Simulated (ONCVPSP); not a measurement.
**Transferability test, ONCV potential for Th**

* Element: thorium (Th)
* Generator: ONCVPSP 4.0.1
* Type: optimised norm-conserving Vanderbilt (ONCV)
* Functional: revPBE
* Relativity: scalar-relativistic
* Frozen core: [Xe] 4f14 5d10
* Valence charge: 12
* Reference configuration: 6s2 6p6 6d2 7s1.5 (charge +0.5)
* Partial waves: 6s+7s: rc 2.80 bohr, ncon 5, nbas 8, qcut 4.2 1/bohr, 2 projectors; 6p: rc 1.90 bohr, ncon 4, nbas 7, qcut 3.8 1/bohr, 2 projectors, debl 0.7 Ha; 6d: rc 2.65 bohr, ncon 4, nbas 9, qcut 4.1 1/bohr, 2 projectors, debl 0.3 Ha; f scattering state at 0.43 Ha: rc 1.90 bohr, ncon 4, nbas 7, qcut 6.7 1/bohr, local
* Local potential: the f channel
* Core correction: Teter function, fcfact 4.75, rcfact 1.65

In the p channel the program set the typed energies aside and used -0.962, 0.250 Ha. In the f channel the program set the typed energies aside and used -0.244 Ha.

Energies are relative to the spin-unpolarised reference configuration 6s2 6p6 6d2 7s1.5; without spin polarisation the order of configurations can differ from experiment.

Give the all-electron excitation energy and the error of the potential for: 6s2 6p6 6d2 7s2; 6s2 6p6 6d2 7s1; 6s2 6p6 6d2 7s0; 5f1 6s2 6p6 6d1 7s1.

```
valence configuration  charge  ΔE all-electron (eV)  error AE − PS (meV)
      6s2 6p6 6d2 7s2       0                -2.785                 -0.2
      6s2 6p6 6d2 7s1      +1                 4.035                 -3.4
      6s2 6p6 6d2 7s0      +2                16.100                  -39
  5f1 6s2 6p6 6d1 7s1      +1                 3.769                  -41
```

Note: ghosts flagged at negative energy: s at -19.8 eV, p at -279.0 eV; GHOST(+) flagged for d at 74.6 eV. A true bound ghost makes a file unfit for plane-wave use.

Time and hardware: the ONCVPSP run behind this took 6 s on one thread (processor not recorded).
